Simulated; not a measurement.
Consider the redistribution: `B[SiH](C)BF` + `N[SiH2]OCO` → `B[SiH](C)CO` + `N[SiH2]OBF`.

Computed with an electronic-structure code on PBE0-D4/def2-TZVP structures; ΔE is electronic, products minus reactants. CCSD(T)/CBS is the MP2 limit (def2-TZVPP, def2-QZVPP) plus CCSD(T) − MP2 in def2-TZVPP, frozen cores. One conformer a species, not always the lowest.

```csv
species,SCS-MP2/def2-QZVPP energy (Eh)
`B[SiH](C)BF`,-480.61729
`N[SiH2]OCO`,-536.32637
`B[SiH](C)CO`,-470.40887
`N[SiH2]OBF`,-546.61523
```

Task: Work out ΔE.

Result: ΔE = (-470.40887) + (-546.61523) − (-480.61729) − (-536.32637) = -0.08044 Eh = -211.2 kJ/mol. CCSD(T)/CBS gives -205.0 kJ/mol.

Largest T1 diagnostic among the species: 0.014.

From PBE to PBE0 (25 % exact exchange), in def2-TZVPP and without D4, ΔE moves by −7.9 kJ/mol.

Wall-clock times of runs on species here: CCSD(T)/def2-TZVPP single point (4 runs), 2.8 to 3.8 min each. They ran on 4 threads of various AMD EPYC and Arm Neoverse processors. Shared hosts; development build.
